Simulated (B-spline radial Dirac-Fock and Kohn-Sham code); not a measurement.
# Auger decay of the M3 hole in Lr

System: neutral lawrencium, configuration [Rn] 5f14 7s2 7p1.

The run's input, task.json:

```json
{"items": [{
  "Z": 103,
  "q": 0,
  "cfg": [[1, 0, 2], [2, 0, 2], [2, 1, 6], [3, 0, 2], [3, 1, 6], [3, 2, 10], [4, 0, 2], [4, 1, 6], [4, 2, 10], [4, 3, 14], [5, 0, 2], [5, 1, 6], [5, 2, 10], [5, 3, 14], [6, 0, 2], [6, 1, 6], [7, 0, 2], [7, 1, 1]],
  "A": 266,
  "rrms": 5.9465,
  "do": ["binding", "quiet", "decay"],
  "holes": ["K", "L1", "L2", "L3", "M1", "M2", "M3", "M4", "M5", "N1", "N2", "N3", "N4", "N5", "N6", "N7"]
}]}
```

Launch: `python xray_run.py task.json out`

The computed values come from a B-spline atomic structure program: one-electron (LDA, Dirac) transition rates at Dirac-Fock energies. Kinetic energies are configuration averages from the vacuum level; the two-hole energies are estimated from single-hole states.

```
transition  kinetic energy (eV)  width (meV)  share (%)
   M3-M5N6                252.7         3110       24.8
   M3-M5N7                277.3         3760       29.9
   M3-M4O3                349.0          155        1.2
   M3-M5O1                437.6          367        2.9
   M3-M5O2                528.5          411        3.3
   M3-M5O3                648.1          350        2.8
   M3-M5O5                800.7          186        1.5
   M3-M5O6                954.2          232        1.8
   M3-M5O7                957.4          260        2.1
   M3-N2N3               2325.8          126        1.0
   M3-N3N3               2774.1          148        1.2
   M3-N3N4               3104.8          227        1.8
   M3-N3N5               3186.5          289        2.3
   M3-N3N6               3618.2          229        1.8
   M3-N3N7               3640.9          259        2.1
   M3-N6N7               4483.2          280        2.2
```

Coster-Kronig rates are the weakest part of this model and often come out 1.5 to 2.5 times too large. The listed channels hold 83 % of the non-radiative rate. Summed by principal shells, of 12.6 eV in all: MMN 54.7 %, MMO 18.4 %, MNN 18.4 %, MNO 5.6 %, MMP 1.8 %, MOO 0.4 %.
